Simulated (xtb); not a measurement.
Nb@Si12 (charge 0, multiplicity 2), GFN2-xTB (xtb 6.7.1). Convergence was not reached.

```
xtb start.xyz --ohess tight --gfn 2 --chrg 0 --uhf 1 --iterations 400

# start.xyz
13

Nb     0.019600    -0.024200     0.003600
Si     2.393500    -0.003200     1.197300
Si     1.179000     2.077500     1.190800
Si    -1.167600     2.082100     1.195900
Si    -2.403600    -0.005300     1.188900
Si    -1.204700    -2.072300     1.197000
Si     1.208800    -2.079100     1.199700
Si     2.414700     0.006800    -1.205600
Si     1.197400     2.085200    -1.181200
Si    -1.203500     2.077400    -1.190500
Si    -2.409600    -0.001600    -1.191700
Si    -1.195000    -2.076200    -1.193900
Si     1.170900    -2.066900    -1.210200
```

The last lines of the output:

```
  Final Singlepoint
```
